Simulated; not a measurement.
The table gives one normalised radial function P(r) = r R(r) (large component) of Fm81+ in [Ar] 3d1 (r in bohr). Method: Dirac Kohn-Sham, BLYP, spin-unpolarised, spherical densities, finite nucleus; open shells fill j = l - 1/2 first; Fermi nuclear charge, rms radius 5.89 fm (estimated from 0.836 A^(1/3) + 0.57 fm); computed with a radial shooting solver on a logarithmic mesh with Libxc functionals.

| r | P |
|---|---|
| 0.001179 | 0.0007 |
| 0.001637 | 0.0015 |
| 0.002254 | 0.0029 |
| 0.003104 | 0.0060 |
| 0.004274 | 0.0123 |
| 0.005886 | 0.0255 |
| 0.008171 | 0.0544 |
| 0.01125 | 0.1131 |
| 0.0155 | 0.2311 |
| 0.02134 | 0.4561 |
| 0.02963 | 0.8644 |
| 0.0408 | 1.4835 |
| 0.05618 | 2.2627 |
| 0.07737 | 2.9282 |
| 0.1074 | 3.0134 |
| 0.1479 | 2.2551 |
| 0.2037 | 1.0947 |
| 0.2805 | 0.2929 |
| 0.3894 | 0.0327 |

Which n and l does it have? It may be an empty orbital.

Answer. n = 3, l = 2: the number of nodes gives n - l - 1 = 0, the rise at small r points to l (for j = l - 1/2 the large component starts outside the nucleus as r^gamma with gamma = sqrt(l^2 - (Z/c)^2) = 1.86 and the r^(l+1) term takes over further out; the orbital of l - 1 with the same j starts with the same power, but with a larger coefficient, and does not steepen), and the extent must fit the shell. The curve is that of 3d3/2; the two j differ most near the nucleus, where j = l - 1/2 has the larger amplitude, and in heavy atoms j = l - 1/2 is also the more compact. 3d3/2: eigenvalue -11195.4 eV, 0 radial nodes, <r> = 0.112 bohr, 90 % of the charge inside 0.171 bohr.

The calculation behind this took 0.06 s of wall time on one thread (processor not recorded).
